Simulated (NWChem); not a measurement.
System: CH7AlO3; SMILES of its parts O.[CH3][Al]([OH])[OH]

The following NWChem deck was run.

```
start job
memory heap 200 mb stack 900 mb global 1100 mb
geometry units angstroms noautoz
  Al    -0.024259     0.168265    -0.111825
  C     -0.034897     2.081854     0.298385
  H      0.209958     2.692957    -0.596334
  H      0.692638     2.355267     1.091003
  H     -1.040813     2.402048     0.641980
  O      1.449632    -0.766986    -0.266257
  H      2.327752    -0.358974    -0.292651
  O     -1.391675    -0.567960    -0.965420
  H     -1.349795    -0.869721    -1.884578
  O     -0.700708    -0.969136     1.416108
  H      0.050069    -1.603620     1.444220
  H     -1.330859    -1.361630     0.744131
end
basis spherical
  * library def2-svp
end
dft
  xc b3lyp
  iterations 150
  mulliken
end
task dft energy
```

All runs use the structure optimised with PBE-D3(BJ)/def2-SVP. No frequency run checked for a minimum.

**Question.** Predict the main results of this run. (B3LYP/def2-SVP.) Quantities: energy (Ha); highest occupied level (eV); orbital gap (eV); dipole (D).

**Answer.** 
```json
{
 "energy (Ha)": "-510.31",
 "highest occupied level (eV)": "-7.34",
 "orbital gap (eV)": "7.63",
 "dipole (D)": "1.52"
}
```
